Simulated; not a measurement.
Results of a calculation; reference values are marked as such.
Exchange energies: the exact (Fock) value of the Kohn-Sham orbitals and density-functional approximations, as 100 (|E| - |E exact|)/|E exact|, negative where the magnitude is too small. Species: Hs+ [Rn] 5f14 6d5 7s2; Sb3+ [Kr] 4d10 5s2; S4+ [Ne] 3s2; B3+ [He]. Level of theory: non-relativistic Kohn-Sham, r2SCAN, spin-polarised, spherical densities, point nucleus; meta-GGA in the generalised Kohn-Sham scheme (a radial shooting solver on a logarithmic mesh with Libxc functionals). Every spin shell is full or empty, so the densities are truly spherical. Functionals are evaluated on that one density, not self-consistently.

[
 {"functional": "exact (hartree)", "Hs+": "-561.178", "Sb3+": "-162.982", "S4+": "-23.5158", "B3+": "-2.89799"},
 {"functional": "LDA", "Hs+": "-3.33", "Sb3+": "-4.84", "S4+": "-8.22", "B3+": "-14.08"},
 {"functional": "PBEsol", "Hs+": "-1.61", "Sb3+": "-2.26", "S4+": "-3.57", "B3+": "-6.08"},
 {"functional": "RPBE", "Hs+": "-0.25", "Sb3+": "-0.24", "S4+": "+0.08", "B3+": "-0.06"},
 {"functional": "PW91", "Hs+": "+0.02", "Sb3+": "-0.02", "S4+": "-0.12", "B3+": "-1.45"},
 {"functional": "PW86", "Hs+": "-0.50", "Sb3+": "-0.20", "S4+": "+0.57", "B3+": "+0.04"},
 {"functional": "WC", "Hs+": "-0.57", "Sb3+": "-0.87", "S4+": "-1.65", "B3+": "-3.75"},
 {"functional": "SOGGA", "Hs+": "-1.61", "Sb3+": "-2.28", "S4+": "-3.62", "B3+": "-6.30"},
 {"functional": "B86b", "Hs+": "-0.04", "Sb3+": "-0.01", "S4+": "+0.11", "B3+": "-0.80"},
 {"functional": "G96", "Hs+": "+0.46", "Sb3+": "+0.34", "S4+": "+0.09", "B3+": "-0.15"},
 {"functional": "EV93", "Hs+": "-0.59", "Sb3+": "-0.29", "S4+": "+1.44", "B3+": "+4.13"},
 {"functional": "TPSS", "Hs+": "-0.51", "Sb3+": "-0.30", "S4+": "+0.24", "B3+": "+0.16"},
 {"functional": "SCAN", "Hs+": "-0.04", "Sb3+": "+0.16", "S4+": "+0.23", "B3+": "+0.17"},
 {"functional": "TASK", "Hs+": "-1.63", "Sb3+": "-2.23", "S4+": "-3.09", "B3+": "+0.17"},
 {"functional": "MVS", "Hs+": "+0.02", "Sb3+": "+0.08", "S4+": "-0.30", "B3+": "+0.19"}
]

Cost: 4 timed runs behind this needed 0.08 to 0.38 s of wall time each, on one thread (processor not recorded).
